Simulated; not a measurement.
Frontier orbitals of C₂H₇AlClN.

Cartesian coordinates in Å:
```
N -1.2596 0.5869 0.6923
C -1.1981 0.4517 -0.8277
Al 0.0108 -0.8163 0.0121
C 1.9037 -0.3003 0.1968
Cl 2.6197 -1.1487 -1.2384
H -2.1578 0.3341 1.0807
H -1.0050 1.5036 1.0331
H -2.1743 0.1999 -1.2338
H -0.8365 1.3763 -1.2714
H -0.4833 -2.2671 0.4120
H 2.1420 0.7569 0.0756
H 2.4383 -0.6770 1.0687
```

The species carries charge 0 and has multiplicity 1. The bonds changed during the relaxation, so this is another structure than the one it started from. The structure was optimised at the PBE0-D4/def2-TZVP level. It is one conformer, not always the lowest. Basis def2-TZVPP.

Orbital energies of one run (eV). Highest occupied ones, from the top: -5.94, -6.14, -7.01, -7.48, -8.71, -9.80, -9.89, -10.43, -10.79, -12.65, -13.89, -16.46, -17.18, -21.56. Empty: -0.38, 0.37, 0.59, 1.34, 1.41, 2.19.

Task: Which functional gave them?
A. B3LYP
B. BHLYP
C. r2SCAN0
D. r2SCAN

Result: D. HOMO energies: r2SCAN -5.94, B3LYP -6.76, r2SCAN0 -7.13, BHLYP -8.17 eV.

B3LYP here is the variant with VWN-RPA as its local correlation; programs differ in this.

Wall times of runs on this molecule (12 atoms): PBE0-D4/def2-TZVPP single point, 3 s; PBE0-D4/def2-TZVP relaxation, 33 s; PBE0-D4/def2-TZVP vibrational analysis, 2.5 min. They ran on 4 threads of Arm Neoverse V2. The hosts were shared, and the program was a development build.
